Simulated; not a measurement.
Reaction (ligand exchange at the Sn–N bond): `C[O][SnH]([NH2])[O]C` + HCl → `C[O][SnH]([Cl])[O]C` + NH₃

Isolated molecules relaxed with PBE0-D4/def2-TZVP; ΔE leaves out vibrations. CCSD(T)/CBS adds triple-zeta CCSD(T) − MP2 to the extrapolated MP2 energy (def2 sets, frozen cores). This one scheme is used for every species. DFT in def2-TZVPP. def2 core potentials past Kr. For Sn outer-core shells are correlated without core-valence functions, which leaves a few kJ/mol of doubt a bond. One conformer a species, not always the lowest.

`C[O][SnH]([NH2])[O]C`:

Z-matrix (Å, degrees):
```
C
O 1 1.409
H 1 1.096 2 112.3
H 1 1.094 2 108.0 3 -119.3
H 1 1.099 2 112.2 3 122.2
Sn 2 1.953 1 120.5 3 -54.6
O 6 1.957 2 101.5 1 45.9
N 6 2.004 2 109.5 1 159.6
H 6 1.706 2 113.7 1 -73.9
C 7 1.406 6 120.3 2 176.0
H 8 1.011 6 114.4 2 89.9
H 8 1.012 6 113.3 2 -34.8
H 10 1.099 7 112.4 6 64.9
H 10 1.094 7 108.2 6 -176.5
H 10 1.097 7 112.5 6 -57.3
```

HCl:

Cartesian coordinates in Å:
```
Cl 0.389 0.303 0.407
H -0.389 -0.303 -0.407
```

`C[O][SnH]([Cl])[O]C`:

Cartesian coordinates in Å:
```
C 1.919 -1.383 0.186
O 1.289 -0.123 0.242
Sn 0.063 0.500 -1.134
Cl -1.086 -1.389 -1.858
O -1.167 1.676 -0.211
C -1.872 1.220 0.926
H 2.711 -1.414 -0.573
H 1.214 -2.196 -0.019
H 2.378 -1.568 1.161
H 0.771 1.334 -2.425
H -2.558 0.401 0.680
H -1.198 0.885 1.721
H -2.463 2.057 1.304
```

NH₃:

Z-matrix (Å, degrees):
```
N
H 1 1.013
H 1 1.013 2 107.1
H 1 1.013 2 107.1 3 -114.5
```

Task: Is it downhill or uphill in electronic energy at CCSD(T)/CBS, and by how much? (Estimate.)

Result: Computed: Downhill: ΔE = -23.2 kcal/mol.

Task: What do these levels give: ωB97X-V, ωB97M-V, PBE, MP2/def2-QZVPP, SCS-MP2/def2-QZVPP, MP2/CBS(def2)? (Estimate.)

Result: Computed: ωB97X-V -23.5, ωB97M-V -23.6, PBE -23.8, MP2/def2-QZVPP -23.3, SCS-MP2/def2-QZVPP -23.1, MP2/CBS(def2) -23.9 kcal/mol.

Largest T1 diagnostic among the species: 0.013.

In def2-TZVPP, CCSD(T) changes the Hartree–Fock value by +3.5 kcal/mol (the triples alone add +0.1 kcal/mol) and MP2 changes it by +2.9 kcal/mol.

Wall-clock times of runs on species here (2 to 15 atoms): B97M-V/def2-TZVPP single point (2 runs), 0.7 to 1.2 s each on 2 threads; wB97X-V/def2-TZVPP single point (4 runs), 0.6 to 10 s each on 2 threads, plus one NVIDIA H100 GPU for 2 of the runs; CCSD(T)/def2-QZVPP single point (2 runs), 0.95 to 10 s each on 2 threads; PBE0-D4/def2-TZVP relaxation (4 runs), 0.65 to 36 s each on 2 threads, plus one NVIDIA H100 GPU for 2 of the runs. The processor was AMD EPYC 7R13 (where recorded). Some hosts and some GPUs were shared, so the times are rough. The program was a development build.
